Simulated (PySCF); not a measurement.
# NMR parameters of In(NMe3)H3

In(NMe3)H3, C3H12InN, point group C3.

Geometry:
```
atom   x (Å)   y (Å)   z (Å)
 In1   0.129   0.025  -2.173
  N2  -0.017  -0.003   0.227
  C3   0.606   1.219   0.725
  C4  -1.428  -0.058   0.595
  C5   0.695  -1.184   0.705
  H6   0.574   1.266   1.831
  H7   0.080   2.095   0.319
  H8   1.654   1.262   0.397
  H9  -1.953   0.813   0.181
 H10  -1.884  -0.967   0.178
 H11  -1.557  -0.065   1.695
 H12   0.236  -2.089   0.284
 H13   1.743  -1.144   0.377
 H14   0.669  -1.250   1.810
 H15   1.870   0.137  -2.253
 H16  -0.818   1.472  -2.405
 H17  -0.626  -1.528  -2.432
```

GIAO calculations in PySCF 2.14.0 with density-fitted response routines on the PBE0-D3(BJ)/def2-SVP structure: isolated species, scalar relativity only through the core potential, equivalent atoms averaged; basis pcSseg-1 (def2-TZVP on In).

Question: Give the isotropic shieldings (ppm) with KT2, PBE0.

Answer: 
| atoms | environment | KT2 | PBE0 |
| --- | --- | --- | --- |
| N2 | nitrogen bonded to 3 C, In | 212.2 | 222.8 |
| C3/C4/C5 | carbon bonded to N, 3 H | 133.5 | 136.2 |
| H15/H16/H17 | hydrogen on a In bonded to N | 25.83 | 26.21 |
| H6/H7/H8/H9/H10/H11/H12/H13/H14 | hydrogen on a carbon bonded to N | 28.78 | 28.97 |
| HOMO–LUMO gap (eV) | – | 5.30 | 7.28 |

Question: And the chemical shifts, against references computed in the same way?

Answer: 
```tsv
atoms	nucleus, reference	KT2	PBE0
N2	$^{15}$N, NH3	52.1	42.9
C3/C4/C5	$^{13}$C, TMS	49.7	48.2
H15/H16/H17	$^{1}$H, TMS	5.34	5.06
H6/H7/H8/H9/H10/H11/H12/H13/H14	$^{1}$H, TMS	2.40	2.30
```

Question: Which part of the shielding of N2 depends on the functional?

Answer: Diamagnetic: KT2 317, PBE0 318 ppm; paramagnetic: KT2 -105, PBE0 -95 ppm. The diamagnetic part, set mainly by inner electrons, hardly moves; the paramagnetic part goes with low-lying magnetically allowed excitations and carries the spread.

In is described by an effective core potential, so it has no shielding of its own here; spin–orbit effects on the atoms bonded to it, which can be large, are absent, and the values of these neighbours are rough. Experimental scales use liquid or dissolved standards, which lie at an offset from isolated NH3 (liquid NH3: subtract about 20 ppm).

Wall time of the runs with 17 atoms in the input: PBE0/pcSseg-1 In:def2-TZVP NMR shielding, 44 s; KT2/pcSseg-1 In:def2-TZVP NMR shielding, 53 s. They ran on one thread of Arm Neoverse N1. This isn't a like-for-like benchmark. The hosts were shared, so the times are rough.
